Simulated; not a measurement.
Calculated with an electronic-structure code (gas phase, PBE0-D4/def2-TZVP geometries, no zero-point term in ΔE). CCSD(T)/CBS adds triple-zeta CCSD(T) − MP2 to the extrapolated MP2 energy (def2 sets, frozen cores). This one scheme is used for every species. Each species was taken in one conformer, which may not be the lowest.

Consider the substitution at a C–Si bond: `OC(F)(F)[SiH3]` + H–F → `OC(F)(F)F` + SiH₄.

`OC(F)(F)[SiH3]`:

Cartesian coordinates in Å:
```
O 1.202 0.469 1.004
C 0.391 0.569 -0.073
F 1.140 0.635 -1.219
F -0.282 1.763 -0.042
Si -0.846 -0.907 -0.153
H 1.807 1.224 1.012
H -1.683 -0.708 -1.359
H -1.669 -0.884 1.078
H -0.061 -2.159 -0.249
```

H–F:

```xyz
2

F    -0.447   -0.034   -0.102
H     0.447    0.034    0.102
```

`OC(F)(F)F`:

```xyz
6

O    -0.657    0.290   -0.821
C     0.034   -0.208    0.214
F     1.289   -0.535   -0.123
F    -0.581   -1.292    0.646
F     0.128    0.663    1.228
H    -0.213    1.082   -1.144
```

SiH₄:

Z-matrix (Å, degrees):
```
Si
H 1 1.485
H 1 1.485 2 109.5
H 1 1.485 2 109.5 3 -120.0
H 1 1.485 2 109.5 3 120.0
```

```tsv
species	CCSD/def2-TZVPP energy (Eh)
`OC(F)(F)[SiH3]`	-604.06794
H–F	-100.33828
`OC(F)(F)F`	-412.97816
SiH₄	-291.43180
```

Question: Work out ΔE.

Answer: ΔE = (-412.97816) + (-291.43180) − (-604.06794) − (-100.33828) = -0.00374 Eh = -0.10 eV. CCSD(T)/CBS gives +0.06 eV.

Largest T1 diagnostic among the species: 0.013.

From PBE to PBE0 (25 % exact exchange), in def2-TZVPP and without D4, ΔE moves by −0.08 eV. The D4 term adds +0.07 eV with B3LYP and +0.04 eV with PBE0; it sums over pairs of atoms, weighted by their polarisabilities, and B3LYP, whose exchange is more repulsive, gets the larger term. In def2-TZVPP, CCSD(T) changes the Hartree–Fock value by +0.31 eV (the triples alone add +0.03 eV) and MP2 changes it by +0.38 eV.

B3LYP here is the variant with VWN-RPA as its local correlation; programs differ in this.

Wall times of runs on species here (2 to 9 atoms): PBE0-D4/def2-TZVPP single point (4 runs), 0.15 to 2.5 s each on 2 to 4 threads; PBE0-D4/def2-TZVP relaxation (4 runs), 0.76 to 21 s each on 2 to 4 threads; PBE0-D4/def2-TZVP vibrational analysis (3 runs), 1.2 to 60 s each on 2 threads; CCSD(T)/def2-TZVPP single point (4 runs), 0.25 s to 2 min each on 2 to 4 threads. The processor was Arm Neoverse V1 (where recorded). Some hosts were shared, and the program was a development build.
